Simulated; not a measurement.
Consider the ligand exchange at the Si–C bond: `C=C=C(F)[SiH2]F` + `BC(=C)O` → `BC(=C)O[SiH2]F` + `C=C=CF`.

Computed with an electronic-structure code on PBE0-D4/def2-TZVP structures; ΔE is electronic, products minus reactants. CCSD(T)/CBS adds triple-zeta CCSD(T) − MP2 to the extrapolated MP2 energy (def2 sets, frozen cores). Functionals use def2-TZVPP. B3LYP here is the variant with VWN-RPA as its local correlation; programs differ in this. Each species was taken in one conformer, which may not be the lowest.

`C=C=C(F)[SiH2]F`:

Cartesian coordinates in Å:
```
C 2.148 -0.032 0.499
C 0.918 -0.422 0.352
C -0.337 -0.732 0.167
F -0.795 -1.970 0.483
Si -1.571 0.496 -0.488
F -2.094 0.039 -1.927
H 2.486 0.429 1.422
H 2.879 -0.166 -0.292
H -2.751 0.561 0.404
H -0.881 1.797 -0.620
```

`BC(=C)O`:

Cartesian coordinates in Å:
```
B 0.164 -0.534 1.143
C 0.033 -0.050 -0.307
C -0.447 1.179 -0.564
O 0.396 -0.842 -1.358
H -0.164 0.184 2.037
H 0.593 -1.631 1.377
H -0.553 1.557 -1.576
H -0.738 1.816 0.258
H 0.716 -1.678 -1.010
```

`BC(=C)O[SiH2]F`:

Z-matrix (Å, degrees):
```
Si
O 1 1.640
F 1 1.589 2 104.5
H 1 1.479 2 111.5 3 116.4
H 1 1.479 2 111.5 3 -116.4
C 2 1.369 1 126.9 3 -180.0
C 6 1.342 2 118.1 1 -180.0
B 6 1.536 2 121.9 1 0.0
H 7 1.081 6 119.2 2 -180.0
H 7 1.085 6 122.0 2 0.0
H 8 1.192 6 119.3 2 180.0
H 8 1.199 6 120.8 2 -0.0
```

`C=C=CF`:

Cartesian coordinates in Å:
```
C -0.915 0.048 -0.963
C -0.024 0.007 -0.018
C 0.843 0.000 0.949
F 1.896 -0.835 0.970
H -1.810 -0.566 -0.923
H -0.792 0.694 -1.828
H 0.802 0.653 1.813
```

```
             level  ΔE (kJ/mol)  difference from CCSD(T)/CBS
            PBE-D4        -74.5                         16.8
         r2SCAN-D4        -85.7                          5.6
           PBE0-D4        -82.1                          9.2
          B3LYP-D4        -89.6                          1.7
           ωB97X-V        -89.2                          2.1
           ωB97M-V        -89.6                          1.7
            B2PLYP        -90.8                          0.5
               PBE        -73.3                         18.0
            r2SCAN        -85.3                          6.0
              PBE0        -81.0                         10.3
             B3LYP        -87.6                          3.7
     HF/def2-TZVPP       -105.5                        -14.2
    MP2/def2-TZVPP        -92.9                         -1.6
SCS-MP2/def2-TZVPP        -95.2                         -3.9
   CCSD/def2-TZVPP        -95.3                         -4.0
CCSD(T)/def2-TZVPP        -92.5                         -1.2
     HF/def2-QZVPP       -106.7                        -15.4
    MP2/def2-QZVPP        -92.6                         -1.3
SCS-MP2/def2-QZVPP        -94.9                         -3.6
      HF/CBS(def2)       -106.8                        -15.5
     MP2/CBS(def2)        -91.7                         -0.4
    CCSD/CBS(def2)        -94.1                         -2.8
       CCSD(T)/CBS        -91.3                            0
```

Largest T1 diagnostic among the species: 0.013.

In def2-TZVPP, CCSD(T) changes the Hartree–Fock value by +13.0 kJ/mol (the triples alone add +2.8 kJ/mol) and MP2 changes it by +12.6 kJ/mol. From PBE to PBE0 (25 % exact exchange), in def2-TZVPP and without D4, ΔE moves by −7.7 kJ/mol.

CCSD(T)/CBS has its own doubt, a few kJ/mol and more with outer-core shells, so smaller differences from it don't rank the levels.

Wall times of runs on species here (7 to 12 atoms): PBE-D4/def2-TZVPP single point (4 runs), 1.8 to 13 s each; B3LYP-D4/def2-TZVPP single point (4 runs), 2.3 to 17 s each; wB97X-V/def2-TZVPP single point (4 runs), 5.5 to 32 s each; wB97M-V/def2-TZVPP single point (4 runs), 7.5 to 36 s each; PBE0-D4/def2-TZVP relaxation (4 runs), 18 to 92 s each; CCSD(T)/def2-TZVPP single point (4 runs), 34 s to 3.8 min each. They ran on 2 to 4 threads of various Arm Neoverse and Intel Xeon processors. The hosts were shared, and the program was a development build.
